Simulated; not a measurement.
AlBF₂H₂O, SMILES `O[B](F)[AlH][F]`. Total charge 0; spin multiplicity 1.

```xyz
7

O     1.774   -0.423   -0.235
B     0.767    0.458   -0.417
F     1.096    1.580   -1.052
Al   -1.237    0.078    0.270
F    -1.338   -1.397    1.026
H     1.505   -1.222    0.226
H    -2.568    0.925    0.182
```

**Question.** What are the harmonic wavenumbers in cm⁻¹ at PBE0-D4/def2-TZVP (finite differences of forces, unscaled)? (An estimate is asked.)

**Answer.** Computed: 63, 78, 259, 344, 360, 526, 576, 621, 648, 816, 987, 1253, 1388, 1949, 3890.

**Question.** Is this a minimum?

**Answer.** Yes, all 15 modes are real.

**Question.** Give the ideal-gas thermochemistry at 298.15 K and 1 bar (rigid rotor, harmonic oscillator; point group Cs, symmetry number 1).

**Answer.** Zero-point energy 82.3 kJ/mol; H(298) − E = 101.6 kJ/mol; entropy 338.6 J/(mol·K), of which translation 165.5, rotation 112.5, vibration 60.6; G(298) − E = 0.6 kJ/mol. Modes under 100 cm⁻¹ are hindered rotations or soft bends, so the harmonic entropy is rough.

**Question.** Rotational constants (cm⁻¹)?

**Answer.** 0.2464, 0.07229, 0.05589.

Wall-clock times of runs on this molecule (7 atoms): PBE0-D4/def2-TZVP relaxation, 12 s; PBE0-D4/def2-TZVP vibrational analysis, 39 s. They ran on 2 threads of AMD EPYC 9B45. The hosts were shared, and the program was a development build.
